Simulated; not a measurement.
A barrier at the coupled-cluster level

Start structure (CH3AlF2O, singlet), relaxed at PBE0-D4/def2-TZVP:

```csv
atom,x (Å),y (Å),z (Å)
Al1,-0.8803,0.6121,1.1412
O2,0.1983,-0.3910,0.3760
C3,0.7621,-0.5670,-0.8940
H4,-0.0017,-0.7933,-1.6447
F5,-1.6428,1.8432,0.3749
F6,-1.2075,0.3745,2.7247
H7,1.3070,0.3249,-1.2196
H8,1.4648,-1.4032,-0.8585
```

The step: CH₃AlF₂O ([CH3][O][Al]([F])[F]) → AlHF₂ ([F][AlH][F]) + CH₂O ([CH2][O]) (still joined by a long Al–O bond); bonds formed: Al1–H4; bonds broken: C3–H4; bonds weakened to dative contacts: Al1–O2. Basis: def2-TZVPP and def2-QZVPP; cores frozen in the correlated methods. Extrapolation: Hartree–Fock as exp(−7.88 √X), correlation as X^−2.97. Energies below are by CCSD(T) at an estimated basis limit (MP2 extrapolated from triple and quadruple zeta, plus CCSD(T) − MP2 in triple zeta).

Q: What are the electronic barrier and the energy of the step, from the start structure to the end structure? (An estimate is asked for; the value comes from the calculation.)

A: By the calculation: Barrier 2.064 eV; step energy 1.336 eV (uphill); reverse barrier, their difference, 0.728 eV. Barrier and step energy count from the start structure, the reverse barrier from the end structure.

The saddle point: One imaginary mode of 391i cm⁻¹.
| pair | start (Å) | saddle (Å) | end (Å) |
| --- | --- | --- | --- |
| Al1–H4 | 3.24 | 1.63 | 1.58 |
| Al1–O2 | 1.66 | 1.93 | 1.98 |
| C3–H4 | 1.09 | 2.12 | 2.92 |

Zero-point energy (harmonic, PBE0-D4): ZPE is 1.288 eV at the start and 1.132 eV at the saddle, so the barrier goes from 2.064 to 1.907 eV.

No T1 diagnostic of these runs exceeds 0.017. The start structure is not quite a true minimum (one mode of 71i cm⁻¹).

Such eliminations are a main way in which metal alkyl precursors decompose in metal-organic vapour deposition.

Labels in which every atom is bracketed show which atoms are joined, not bond orders.

For scale, one of the runs: CCSD(T)/def2-TZVPP, 208 basis functions, launched by `dft run in.yaml --threads 4 --pin off --events-out ev --progress --plain --max-ram 9574MiB`. Time: 55 s of wall clock on 4 CPU threads of an Arm Neoverse V2; the host was shared. Peak host memory: 3 GiB.
